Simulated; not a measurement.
The numbers below are computed, except where a source is named.
Species: Fm21+. Configuration: [Xe] 4f14 5d10 6s1. Code: a radial shooting solver on a logarithmic mesh with Libxc functionals. Model: Dirac Kohn-Sham, PBE, spin-unpolarised, spherical densities, finite nucleus; Fermi nuclear charge, rms radius 5.89 fm (estimated from 0.836 A^(1/3) + 0.57 fm).

Radial electron density D(r) = 4 pi r^2 rho(r):

r (bohr),D(r) (e/bohr)
0.0006627,22.02
0.0007593,26.14
0.0008699,30.92
0.001005,36.78
0.001151,43.13
0.001319,50.35
0.001523,58.97
0.001745,68.04
0.001999,77.97
0.00229,88.67
0.002645,100.7
0.00303,112.3
0.003472,123.9
0.004009,135.7
0.004593,145.7
0.005263,154.0
0.006078,160.2
0.006963,163.3
0.007978,163.3
0.009213,160.2
0.01056,155.0
0.01209,148.9
0.01397,143.5
0.016,141.4
0.01833,144.0
0.02117,152.5
0.02426,165.3
0.02779,179.8
0.03209,192.6
0.03677,197.7
0.04212,194.0
0.04826,182.7
0.05574,168.8
0.06386,161.8
0.07316,165.7
0.08449,179.9
0.0968,192.9
0.1109,193.7
0.1281,175.8
0.1467,149.1
0.1681,128.8
0.1942,126.5
0.2224,138.0
0.2548,145.8
0.2943,134.6
0.3372,107.1
0.3863,77.13
0.4461,56.79
0.5111,49.62
0.5856,46.31
0.6763,39.22
0.7748,28.40
0.8877,17.21
1.017,8.765
1.175,3.584
1.346,1.288
1.542,0.3743
1.78,0.07460
2.04,0.01130
2.337,0.001117

D(r) has 4 maxima, at r = 0.00748, 0.0371, 0.105, 0.255 bohr, and minima at 0.0160, 0.0654, 0.184 bohr, inside which lie 2.12, 10.80, 30.18 electrons.

The run behind this took 0.17 s (wall time) on one thread (processor not recorded).
